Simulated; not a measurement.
The numbers below are computed, except where a source is named.
All-electron atom: the einsteinium ion Es91+ in [He] 2s2 2p4 (the NIST ground configuration). Code: a radial shooting solver on a logarithmic mesh with Libxc functionals. Model: non-relativistic Kohn-Sham, PBE, spin-polarised, spherical densities, point nucleus; open shells are filled with parallel spins first (spin-orbit coupling, left out, can overturn this in heavy ions); relativity is left out, which matters for an element this heavy.

Normalised radial functions P(r) = r R(r), r in bohr:

```
   r/bohr * 2s up, o 2s down (the largest magnitude, 4.23, reaches the edge; | marks zero, & curves that meet)
 0.001208                             |    &
 0.001499                             |     &
  0.00186                             |      &
 0.002309                             |       &
 0.002865                             |        &
 0.003556                             |          &
 0.004413                             |           &
 0.005434                             |            &
 0.006744                             |             &
  0.00837                             |             &
  0.01039                             |            &
  0.01289                             |          &
    0.016                             |      &
  0.01986                             |&
  0.02465                      &      |
  0.03059              &              |
  0.03796       &                     |
  0.04712   &                         |
  0.05848  &                          |
  0.07258      &                      |
  0.09007            &                |
   0.1118                   &         |
   0.1387                         &   |
   0.1722                            &|
   0.2137                             &
   0.2652                             &
   0.3292                             &
   0.4086                             &
```

2s up: eigenvalue -30147 eV, 1 radial node at r = 0.0204 bohr, <r> = 0.0623 bohr, 90 % of the charge inside 0.0950 bohr. 2s down: eigenvalue -30082 eV, 1 radial node at r = 0.0204 bohr, <r> = 0.0624 bohr, 90 % of the charge inside 0.0951 bohr.

The run behind this needed 0.1 s of wall time on one thread (processor not recorded).
